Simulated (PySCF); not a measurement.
Structure problem from calculated spectra and properties.

Formula: C7H12P; charge +1.

- Valence photoelectron: vertical ionisation energy: 12.97 eV [ΔSCF CAM-B3LYP/def2-SVPD]
- 13C NMR: chemical shifts (computed TMS as zero) by class: 169.9 (1 C), 137.8 (1 C), 136.6 (1 C), 132.2 (1 C), 34.2 (1 C), 17.7 (1 C), 6.7 (1 C) ppm [GIAO CAM-B3LYP/pcSseg-1]
- Triplet: lowest triplet excitation (Tamm–Dancoff): 3.15 eV [TDA CAM-B3LYP/def2-SVPD]
- Polarisability: 100.0 au [CAM-B3LYP/def2-SVPD]
- UV, first state: lowest singlet excitation: 5.51 eV (225 nm, f = 0.437) [TDDFT CAM-B3LYP/def2-SVPD]
- Rotational structure: rotational constants A, B, C: 2.417, 1.546, 1.067 GHz [PBE0-D3(BJ)/def2-SVP]
- NMR, other nuclei: isotropic shieldings of nuclei other than C and H, by class: 303 (1 P) ppm [GIAO CAM-B3LYP/pcSseg-1]
- 1H NMR: chemical shifts (computed TMS as zero) by class: 7.27 (1 H), 6.98 (1 H), 6.61 (1 H), 6.30 (1 H), 5.47 (1 H), 3.40 (1 H), 3.19 (1 H), 2.63 (1 H), 2.35 (1 H), 2.02 (3 H) ppm [GIAO CAM-B3LYP/pcSseg-1]

Electronic properties: PySCF, gas phase, density fitting. Levels stand in brackets. The structure is a single PBE0-D3(BJ)/def2-SVP conformer in the gas phase; no vibrational or solvent corrections. NMR values are class means; diastereotopic atoms form classes of their own.

Question: Propose a structure and show how it fits.

Answer: Numbering: `[CH2:1]=[CH:2][C:3]1=[CH:4][CH2:5][CH2:6][P@@H+:7]1[CH3:8]`. 7 carbons fall into 7 classes; from least to most shielded: alkene CH carbon [C4] (169.9 ppm), alkene CH carbon [C2] (137.8 ppm), terminal =CH2 carbon [C1] (136.6 ppm), fully substituted alkene carbon [C3] (132.2 ppm), allylic carbon [C5] (34.2 ppm), ring sp3 carbon bound to phosphorus [C6] (17.7 ppm), chain sp3 carbon bound to phosphorus [C8] (6.7 ppm). Hydrogen classes from least to most shielded: 1 H on an alkene CH carbon, C4 (7.27 ppm), 1 H on an alkene CH carbon, C2 (6.98 ppm), 1 H on a phosphonium phosphorus, P7 (6.61 ppm), 1 H on a terminal =CH2 carbon, C1 (6.30 ppm), 1 H on a terminal =CH2 carbon, C1 (5.47 ppm), 1 H on an allylic carbon, C5 (3.40 ppm), 1 H on an allylic carbon, C5 (3.19 ppm), 1 H on an sp3 carbon bound to phosphorus, C6 (2.63 ppm), 1 H on an sp3 carbon bound to phosphorus, C6 (2.35 ppm), 3 H on an sp3 carbon bound to phosphorus, C8 (2.02 ppm, a mean of values up to 0.7 ppm apart in this geometry). The other shieldings belong to: 303 ppm, phosphonium phosphorus [P7]. S1 is mainly HOMO→LUMO (weight 0.96); the largest Löwdin shares of the orbital it empties are 0.27 on the terminal =CH2 carbon, 0.22 on an alkene CH carbon, 0.17 on an alkene CH carbon and 0.16 on the fully substituted alkene carbon, of the orbital it fills 0.32 on an alkene CH carbon, 0.18 on the fully substituted alkene carbon, 0.15 on the terminal =CH2 carbon and 0.08 on an alkene CH carbon. The optimised geometry has point group C1 and is an asymmetric top. Structure: `C=CC1=CCC[P@@H+]1C`. Computed isomers that give other values at the same levels: `C[C@H]1C=C[P@H+](C)C=C1` (rotational constant A: 3.647 GHz; this holds for the one conformer computed); `C=C[P+]1(C)CC=CC1` (rotational constant A: 2.277 GHz; this holds for the one conformer computed); `C#CC[P@H+](C)CC=C` (lowest singlet excitation: 6.29 eV (197 nm, f = 0.000)). The assignments are read from this structure; whether some other isomer fits the data as well wasn't checked. The mirror image fits equally.

Wall time of the runs with 20 atoms in the input: CAM-B3LYP/pcSseg-1 NMR shielding, 61 s; PBE0-D3(BJ)/def2-SVP geometry optimisation (3 runs), 1.8 to 3 min each; TDDFT CAM-B3LYP/def2-SVPD (2 runs), 3.8 to 11 min each. They ran on one thread of various Arm Neoverse and Intel Xeon processors. Each time covers all that its run computed. The hosts were shared with other jobs.
